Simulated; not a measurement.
The numbers below are computed, except where a source is named.
Species: At+. Configuration: [Xe] 4f14 5d10 6s1 6p4 5f1 (not the ground configuration). Level of theory: Dirac Kohn-Sham, LDA (Slater exchange, VWN5 correlation), spin-unpolarised, spherical densities, point nucleus; open shells fill j = l - 1/2 first (a radial shooting solver on a logarithmic mesh with Libxc functionals).

Unscreened Slater integrals over Kohn-Sham orbitals (eV). Large and small components are both included. Empty in this configuration: 5f7/2.

F0(5f5/2,5f5/2): 3.7190
F2(5f5/2,5f5/2): 1.6757
F4(5f5/2,5f5/2): 1.0418
F0(5f5/2,6p3/2): 5.0765
F2(5f5/2,6p3/2): 1.5978
G2(5f5/2,6p3/2): 1.0992
G4(5f5/2,6p3/2): 0.72486
F0(5f5/2,6p1/2): 5.1579
G2(5f5/2,6p1/2): 0.98139
F0(5f5/2,6s1/2): 5.2466
G3(5f5/2,6s1/2): 0.65273
F0(5f5/2,5f7/2): 3.6924
F2(5f5/2,5f7/2): 1.6704
F4(5f5/2,5f7/2): 1.0398
G2(5f5/2,5f7/2): 1.6703
G4(5f5/2,5f7/2): 1.0398
G6(5f5/2,5f7/2): 0.74696
F0(6p3/2,6p3/2): 10.064
F2(6p3/2,6p3/2): 5.4904
F0(6p3/2,6p1/2): 10.595
G2(6p3/2,6p1/2): 5.5662
F0(6p3/2,6s1/2): 11.187
G1(6p3/2,6s1/2): 6.6331
F0(6p3/2,5f7/2): 4.9983
F2(6p3/2,5f7/2): 1.5457
G2(6p3/2,5f7/2): 1.0497
G4(6p3/2,5f7/2): 0.69165
F0(6p1/2,6p1/2): 11.258
F0(6p1/2,6s1/2): 12.022
G1(6p1/2,6s1/2): 8.1122
F0(6p1/2,5f7/2): 5.0739
G4(6p1/2,5f7/2): 0.61228
F0(6s1/2,6s1/2): 13.019
F0(6s1/2,5f7/2): 5.1558
G3(6s1/2,5f7/2): 0.61291
F0(5f7/2,5f7/2): 3.6667
F2(5f7/2,5f7/2): 1.6659
F4(5f7/2,5f7/2): 1.0383
F6(5f7/2,5f7/2): 0.74630

Cost: the calculation behind this took 0.18 s (wall time) on one thread of AMD EPYC 7R43. The host was shared with other jobs, which can slow a run.
